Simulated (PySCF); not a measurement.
Two-component Hartree-Fock for U⁸²⁺ (uranium, charge +82)

Start: [Ne]. Calculated with PySCF 2.14 in an even-tempered Gaussian basis (16 s from 19 bohr⁻², ratio 2.6; 14 p from 25 bohr⁻², ratio 2.6; 6 d from 25 bohr⁻², ratio 2.8; 3 f from 520 bohr⁻², ratio 2.8): generalised Hartree-Fock with the X2C-1e Hamiltonian and a Gaussian nucleus; spin-orbit coupling (SO) screened by Boettger's factors.

```tsv
spinor shell	electrons	ε, screened SO (eV)	weight of nominal j (screened SO)	rms radius, screened SO (bohr)
1s1/2	2	-124835.5	1.000	0.0153
2s1/2	2	-29924.9	1.000	0.0609
2p1/2	2	-29241.5	1.000	0.0509
```

Question: Where does 2p3/2 lie, and what is the 2p spin-orbit splitting (screened SO)?

Answer: At -25294.2 eV, 3947.3 eV above 2p1/2.

| quantity | screened SO |
| --- | --- |
| E (hartree) | -18154.20446 |
| M_J | 0 |
| ⟨J²⟩ | 0.000 |
| ⟨L²⟩ | 0.096 |
| ⟨S²⟩ | 0.096 |

Breit and QED terms are absent; they matter most for the inner s and p1/2 levels.

Densities and radii are taken from the X2C orbitals without a picture-change correction, which distorts them close to the nucleus.
